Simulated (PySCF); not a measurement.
Here is a job for PySCF on allyldichloromethylsilane, with the bond between C1 and H9 stretched to 1.8 times its normal length and the other atoms left in place.
```python
from pyscf import gto, scf, mcscf
import numpy

mol = gto.Mole()
mol.atom = '''
    C    -2.55486469   -0.97311245   -1.60919502
    C    -1.77864667   -1.30165834   -0.59344028
    C    -0.29624957   -1.46686817   -0.68521581
    Si    0.63465752    0.00288998    0.12195345
    C     2.52014409   -0.21995375    0.02109440
    Cl    0.08165760    0.14535317    2.07112651
    Cl    0.09619575    1.71193227   -0.82927820
    H    -3.61808118   -0.84970364   -1.49789696
    H    -1.83743028   -0.69213367   -3.38971772
    H    -2.20035229   -1.44619892    0.39221428
    H    -0.00566482   -2.39259984   -0.18638599
    H    -0.00329460   -1.55096213   -1.73210574
    H     3.03516914    0.62091015    0.47708454
    H     2.84205859   -1.11974471    0.53632330
    H     2.85544428   -0.28944357   -1.00908816
'''
mol.basis = 'sto-3g'
mol.verbose = 3
mol.build()

mf = scf.RHF(mol)
mf.kernel()
mc = mcscf.CASSCF(mf, 5, 4)
mc.fix_spin_(ss=0.0)
mc.kernel()
occ = numpy.linalg.eigvalsh(mc.fcisolver.make_rdm1(mc.ci, mc.ncas, mc.nelecas))[::-1]
ss = mc.fcisolver.spin_square(mc.ci, mc.ncas, mc.nelecas)[0]
print('natural occupations', occ.round(4), ' <S^2>', round(ss, 4))
```

What natural occupations of the active orbitals does PySCF with CASSCF(4,5)/STO-3G give?

1.88, 1.73, 0.27, 0.12, 0.00

Estimate the SCF-reference HOMO energy that CASSCF(4,5)/STO-3G returns for this input.

-8.41 eV

What total energy does CASSCF(4,5)/STO-3G give?

-1349.0695 Eh

Give the SCF-reference Mulliken (on the basis functions themselves) charges in atom order at the level CASSCF(4,5)/STO-3G.

C1 -0.05, C2 -0.09, C3 -0.27, Si4 1.01, C5 -0.36, Cl6 -0.37, Cl7 -0.37, H8 0.07, H9 -0.02, H10 0.07, H11 0.07, H12 0.07, H13 0.08, H14 0.07, H15 0.07

What SCF-reference dipole moment does CASSCF(4,5)/STO-3G give?

3.21 D
